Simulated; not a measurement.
Gas-phase electronic energies from the program, PBE0-D4/def2-TZVP geometries. CCSD(T)/CBS is the MP2 limit (def2-TZVPP, def2-QZVPP) plus CCSD(T) − MP2 in def2-TZVPP, frozen cores. Functionals use def2-TZVPP. B3LYP here is the variant with VWN-RPA as its local correlation; programs differ in this. One conformer a species, not always the lowest.

`CB(F)[SiH2]F` + `CO[SiH2]N[SiH2]O` → `CB(F)[SiH2]O` + `CO[SiH2]N[SiH2]F`  (redistribution)

`CB(F)[SiH2]F`:

Cartesian coordinates in Å:
```
C 0.709 1.283 0.617
B 0.319 0.342 -0.557
F 0.713 0.635 -1.795
Si -0.794 -1.357 -0.354
F -1.183 -1.559 1.196
H 1.355 2.111 0.318
H -0.202 1.689 1.074
H 1.193 0.714 1.418
H -2.063 -1.290 -1.129
H -0.046 -2.568 -0.789
```

`CO[SiH2]N[SiH2]O`:

Cartesian coordinates in Å:
```
C 1.442 -0.313 1.624
O 0.045 -0.140 1.518
Si -0.858 -1.015 0.444
N -0.498 -0.570 -1.175
Si -0.574 1.054 -1.763
O -0.776 2.035 -0.465
H 1.813 0.354 2.404
H 1.695 -1.343 1.900
H 1.951 -0.070 0.684
H -2.248 -0.688 0.823
H -0.556 -2.466 0.579
H -0.041 -1.261 -1.751
H 0.677 1.327 -2.527
H -1.735 1.321 -2.646
H -0.339 1.775 0.352
```

`CB(F)[SiH2]O`:

Cartesian coordinates in Å:
```
C -0.131 1.698 0.072
B -0.880 0.343 -0.101
F -2.212 0.355 -0.180
Si 0.020 -1.491 -0.183
O 1.675 -1.397 -0.175
H 0.196 1.774 1.119
H -0.753 2.570 -0.145
H 0.784 1.736 -0.525
H -0.325 -2.186 -1.451
H -0.471 -2.335 0.951
H 2.096 -1.066 0.619
```

`CO[SiH2]N[SiH2]F`:

Cartesian coordinates in Å:
```
C -0.034 2.082 -1.832
O -0.361 0.901 -1.138
Si 0.641 0.199 -0.046
N 0.047 -1.365 0.338
Si -0.685 -1.878 1.793
F 0.365 -2.573 2.782
H -0.750 2.212 -2.645
H -0.091 2.958 -1.176
H 0.974 2.034 -2.262
H 1.997 0.128 -0.654
H 0.682 0.967 1.225
H 0.140 -2.065 -0.386
H -1.219 -0.693 2.497
H -1.708 -2.907 1.504
```

| level | ΔE (kJ/mol) | difference from CCSD(T)/CBS |
| --- | --- | --- |
| PBE-D4 | 2.4 | 1.6 |
| r2SCAN-D4 | 2.6 | 1.8 |
| PBE0-D4 | 2.0 | 1.2 |
| B3LYP-D4 | 3.2 | 2.4 |
| ωB97X-V | 2.0 | 1.2 |
| ωB97M-V | 2.4 | 1.6 |
| B2PLYP | -1.7 | -2.5 |
| PBE | -1.9 | -2.7 |
| r2SCAN | 1.4 | 0.6 |
| PBE0 | -1.9 | -2.7 |
| B3LYP | -3.7 | -4.5 |
| HF/def2-TZVPP | -5.9 | -6.7 |
| MP2/def2-TZVPP | 1.0 | 0.2 |
| SCS-MP2/def2-TZVPP | -0.3 | -1.1 |
| CCSD/def2-TZVPP | -0.4 | -1.2 |
| CCSD(T)/def2-TZVPP | 0.8 | 0.0 |
| HF/def2-QZVPP | -6.5 | -7.3 |
| MP2/def2-QZVPP | 0.9 | 0.1 |
| SCS-MP2/def2-QZVPP | -0.6 | -1.4 |
| HF/CBS(def2) | -6.6 | -7.4 |
| MP2/CBS(def2) | 1.1 | 0.3 |
| CCSD/CBS(def2) | -0.4 | -1.2 |
| CCSD(T)/CBS | 0.8 | 0 |

Largest T1 diagnostic among the species: 0.013.

In def2-TZVPP, CCSD(T) changes the Hartree–Fock value by +6.7 kJ/mol (the triples alone add +1.2 kJ/mol) and MP2 changes it by +7.0 kJ/mol. The D4 term adds +6.9 kJ/mol with B3LYP and +3.9 kJ/mol with PBE0; it sums over pairs of atoms, weighted by their polarisabilities, and B3LYP, whose exchange is more repulsive, gets the larger term.

CCSD(T)/CBS has its own doubt, a few kJ/mol and more with outer-core shells, so smaller differences from it don't rank the levels.

Wall times of runs on species here (10 to 15 atoms): PBE-D4/def2-TZVPP single point (4 runs), 1.4 to 3.4 s each on 2 to 4 threads, plus one NVIDIA H100 GPU for 2 of the runs; B3LYP-D4/def2-TZVPP single point (4 runs), 2.3 to 4.7 s each on 2 to 4 threads, plus one NVIDIA H100 GPU for 2 of the runs; wB97X-V/def2-TZVPP single point (4 runs), 2.9 to 7.5 s each on 2 to 4 threads, plus one NVIDIA H100 GPU for 2 of the runs; wB97M-V/def2-TZVPP single point (4 runs), 4 to 10 s each on 2 to 4 threads, plus one NVIDIA H100 GPU for 2 of the runs; MP2/def2-QZVPP single point (4 runs), 4 to 28 s each on 2 to 4 threads, plus one NVIDIA H100 GPU for 2 of the runs; PBE0-D4/def2-TZVP relaxation (4 runs), 44 to 74 s each on 2 to 4 threads, plus one NVIDIA H100 GPU for 2 of the runs. They ran on various AMD EPYC, Arm Neoverse and Intel Xeon processors. The hosts and some GPUs were shared, so the times are rough. The program was a development build.
